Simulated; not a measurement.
All-electron atom: Th4+ in [Rn] (the NIST ground configuration). Calculated with a radial shooting solver on a logarithmic mesh with Libxc functionals: scalar-relativistic Kohn-Sham, PBE, spin-polarised, spherical densities, finite nucleus; Fermi nuclear charge, rms radius 5.7848 fm.

Normalised radial functions P(r) = r R(r), r in bohr:

```
   r/bohr * 6s (the largest magnitude, 0.974, reaches the edge; | marks zero)
0.0008651                             | *
0.0009991                             | *
 0.001163                             | *
 0.001343                             | *
 0.001551                             | *
 0.001806                             | *
 0.002086                             |  *
 0.002409                             |  *
 0.002782                             |  *
 0.003239                             |  *
  0.00374                             |  *
 0.004319                             |  *
 0.005029                             |   *
 0.005807                             |   *
 0.006707                             |  *
 0.007808                             |  *
 0.009017                             |  *
  0.01041                             | *
  0.01212                             | *
    0.014                             |*
  0.01617                             *
  0.01882                            *|
  0.02174                           * |
  0.02511                         *   |
  0.02923                        *    |
  0.03376                        *    |
  0.03898                        *    |
  0.04538                        *    |
  0.05241                          *  |
  0.06053                            *|
   0.0699                             |*
  0.08138                             |   *
  0.09398                             |     *
   0.1085                             |      *
   0.1264                             |      *
   0.1459                             |   *
   0.1685                             *
   0.1962                        *    |
   0.2266                    *        |
   0.2617                   *         |
   0.3046                     *       |
   0.3518                          *  |
   0.4063                             |    *
    0.473                             |           *
   0.5463                             |              *
   0.6309                             |             *
   0.7345                             |      *
   0.8482                          *  |
   0.9796               *             |
     1.14      *                      |
    1.317  *                          |
    1.521  *                          |
    1.757      *                      |
    2.045            *                |
    2.362                  *          |
    2.727                       *     |
    3.175                          *  |
    3.667                            *|
    4.235                             *
     4.93                             *
    5.694                             *
```

6s: eigenvalue -78.343 eV, 5 radial nodes at r = 0.0160, 0.0655, 0.168, 0.372, 0.814 bohr, <r> = 1.52 bohr, 90 % of the charge inside 2.14 bohr.

Time and hardware: the calculation behind this took 0.32 s of wall time on one thread (processor not recorded).
